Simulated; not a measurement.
A geometry optimisation was started from the structure below. Al2H4O2, drawn as [OH][AlH][O][AlH2].

```xyz
8

O      0.5745    -0.6595    -1.2547
Al    -1.1763    -0.5225    -0.6808
O     -1.7281     1.1562    -0.1500
Al     1.5823     0.1023     0.0835
H     -1.7094    -1.8050     0.1270
H     -2.0467     1.1314     0.7837
H      2.5846     1.2632    -0.3510
H      1.9191    -0.6660     1.4424
```
Charge 0, spin multiplicity 1.

Method: PBE/def2-TZVP, restricted.

After 20 energy evaluations the energy has fallen by 29.2 kcal/mol and the intended bonds are there. The end point (Cs): minimum.

Final geometry:
Distances (Å): O1–Al2 1.690, O1–Al4 1.697, Al2–O3 1.713, Al2–H5 1.584, O3–H6 0.967, Al4–H7 1.592, Al4–H8 1.592; angles (°): Al2–O1–Al4 174.8, O1–Al2–O3 117.5, O1–Al2–H5 120.8, O3–Al2–H5 121.8, Al2–O3–H6 120.3, O1–Al4–H7 118.2, O1–Al4–H8 118.2, H7–Al4–H8 123.5.

Bonds are judged by distance (1.2 times the sum of covalent radii, 1.32 for bridging hydrogen, 1.5 where pieces are held stiffly; atoms across a flat four-ring of two O, N, S or halogen bridges, and doubly bridged s-block atoms, are not joined).
